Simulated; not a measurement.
# Match the barriers

Saddle point of CH₄Cl₂Si, closed shell (CH₄Cl₂Si ([CH3][SiH]([Cl])[Cl]) → CH₃ClSi ([CH2][SiH][Cl]) + HCl; bonds formed: Cl2–H4; bonds broken: Si1–Cl2, C3–H4), PBE0-D4/def2-TZVP structure:

Si1  (-0.565, 0.648, 0.309)
Cl2  (-0.980, -1.978, -0.758)
C3  (1.053, 0.281, -0.113)
H4  (0.149, -1.114, -0.555)
H5  (-1.566, 1.236, -0.593)
Cl6  (-1.315, 0.331, 2.149)
H7  (1.444, 0.643, -1.059)
H8  (1.779, -0.047, 0.620)
(Å)

Computed with an electronic-structure code (basis: def2-TZVPP, with def2-QZVPP for the basis limit); correlated methods freeze the cores. Extrapolation: Hartree–Fock as exp(−7.88 √X), correlation as X^−2.97. Four methods, as single points on the PBE0-D4 structures, gave these electronic barriers from the start structure: 3.239, 3.560, 3.829, 4.255 eV.

The methods were, in alphabetical order, BHLYP-D4, BLYP-D4, HF, PBE0-D4. Which gave which? (A judgement: the text doesn't fix the answer.)

By the calculation: BLYP-D4 3.239; PBE0-D4 3.560; BHLYP-D4 3.829; HF 4.255 eV. For comparison, CCSD(T) at an estimated basis limit (MP2 extrapolated from triple and quadruple zeta, plus CCSD(T) − MP2 in triple zeta) gives 3.694 eV.

The T1 diagnostic stays at or below 0.014.

Labels in which every atom is bracketed show which atoms are joined, not bond orders.

For scale, one of the runs: CCSD(T)/def2-TZVPP, 213 basis functions, launched by `dft run in.yaml --threads 4 --pin off --events-out ev --progress --plain --max-ram 9574MiB`. Time: 33 s of wall clock on 4 CPU threads of an Intel Xeon Platinum 8375C; the host was shared. Peak host memory: 2.7 GiB.
